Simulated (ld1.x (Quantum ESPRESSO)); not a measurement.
## How hard is this aluminium (Al) RRKJ potential?

Al (Z = 13), norm-conserving RRKJ (Kleinman–Bylander form), made with ld1.x (Quantum ESPRESSO) 7.5 (PBEsol, scalar-relativistic). Core [He], reference 2s2 2p6 3s2 3p0.5 (charge +0.5). Waves: 2s (bound): rc 0.65 bohr; 3d channel at 0.15 Ry: rc 0.90 bohr; 2p (bound): rc 0.95 bohr. Local part: the p channel. Core correction: Bessel-smoothed model core inside 0.65 bohr. rho0 = 0.01.

Occupied shells without a wave of their own: 3p, 3s. They enter only through the test configuration that unscreens the potential, and ld1.x also counts them in the model core charge.

The pseudo-atom Hamiltonian at the reference potential is diagonalised in spherical Bessel functions j_l(qr) that vanish at 20 bohr, with q² up to the cutoff. All-electron valence levels (Ry): 2s -8.2086, 3s -0.8127, 2p -5.3933, 3p -0.4172.

Question: How do the lowest levels (Ry) of each channel move with the cutoff, and are there ghosts?

Answer:

```csv
cutoff (Ry),s #1,s #2,d #1,d #2,p #1,p #2,p #3,f #1,Σ f·Δε (mRy)
8,-5.4125,-0.5637,-0.0612,0.0239,-0.9946,-0.1303,-0.0052,0.0305,32582.3
25,-6.7895,-0.7014,-0.0626,0.0226,-2.0324,-0.2261,-0.0356,0.0305,23278.4
50,-6.8609,-0.7076,-0.0629,0.0223,-3.5333,-0.3244,-0.0539,0.0305,14068.4
100,-7.3502,-0.7389,-0.0629,0.0222,-5.1713,-0.3965,-0.0644,0.0305,3163.3
180,-7.9843,-0.7774,-0.0629,0.0222,-5.3918,-0.4062,-0.0658,0.0305,490.1
400,-8.2086,-0.7937,-0.0629,0.0222,-5.3933,-0.4063,-0.0658,0.0305,0.0
```

Result: no extra level below or beside the all-electron valence levels (s, d, p, f tested); 10 mRy is reached at over 300 Ry and 1 mRy at over 300 Ry.

ld1.x takes every shell without a wave as core, so the model core holds the 3p, 3s electrons as well and exchange and correlation see them twice. This cancels in the reference configuration, but the file is broken for other ones, and its errors say nothing about a proper core correction. Its largest configuration-test error is -561 meV.

Time and hardware: the calculation behind this needed 1.8 s of wall time on one thread (processor not recorded).
